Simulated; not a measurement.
Reactions of `[SH][In]([SH])[Br]`.

Calculated with an electronic-structure code (gas phase, PBE0-D4/def2-TZVP geometries, no zero-point term in ΔE). CCSD(T)/CBS is the MP2 limit (def2-TZVPP, def2-QZVPP) plus CCSD(T) − MP2 in def2-TZVPP, frozen cores. This one scheme is used for every species, atoms too. Functionals use def2-TZVPP. No spin–orbit coupling; open shells (•) take unrestricted orbitals. Spin–orbit coupling would lower the free atoms: a little for S; clearly for Br; strongly for In. Elements past krypton have def2 core potentials. For Br, In outer-core shells are correlated without core-valence functions, so the limit isn't a true one: a few kJ/mol of doubt a bond, and 10 to 20 or more in all where bonds break to atoms. Scalar relativity is left out up to krypton. One conformer a species, not always the lowest.

```csv
reaction,MP2/CBS(def2) (kcal/mol),B2PLYP (kcal/mol)
`[SH][In]([SH])[Br]` → `[SH][In][Br]`• + `[SH]`•,79.9,68.0
`[SH][In]([SH])[Br]` + HCl → `[SH][In]([SH])[Cl]` + HBr,5.4,4.4
`[SH][In]([SH])[Br]` + H₂O → `[OH][In]([SH])[SH]` + HBr,27.4,25.3
`[SH][In]([SH])[Br]` + H₂S → `[SH][In]([SH])[SH]` + HBr,11.0,11.2
`[SH][In]([SH])[Br]` → Br• + `[SH][In][SH]`•,92.1,79.8
`[SH][In]([SH])[Br]` + CH₄ → `[CH3][In]([SH])[Br]` + H₂S,24.5,24.4
`[SH][In]([SH])[Br]` → Br• + 2 H• + In• + 2 S•,384.0,360.8
`[SH][In]([SH])[Br]` + H₂O → `[OH][In]([SH])[Br]` + H₂S,16.5,14.1
`[SH][In]([SH])[Br]` + NH₃ → `[NH2][In]([SH])[Br]` + H₂S,19.5,19.0
`[SH][In]([SH])[Br]` + `O[SiH3]` → `[SiH3][O][In]([SH])[Br]` + H₂S,11.5,11.2
```

Problem. Give the CCSD(T)/CBS values in the same order. (An estimate is asked.)

Solution. The calculation gave: 74.9, 5.0, 26.4, 11.1, 87.1, 23.9, 377.4, 15.4, 18.8, 10.4 kcal/mol.

Largest T1 diagnostic: 0.018, for `[SH][In][SH]`•.

Wall-clock times of runs on species here (2 to 9 atoms): PBE0-D4/def2-TZVPP single point (18 runs), 0.2 to 8.6 s each; PBE0-D4/def2-TZVP vibrational analysis (15 runs), 0.8 s to 5 min each. They ran on 2 to 4 threads of various AMD EPYC, Arm Neoverse and Intel Xeon processors (where recorded). Some hosts were shared, and the program was a development build.
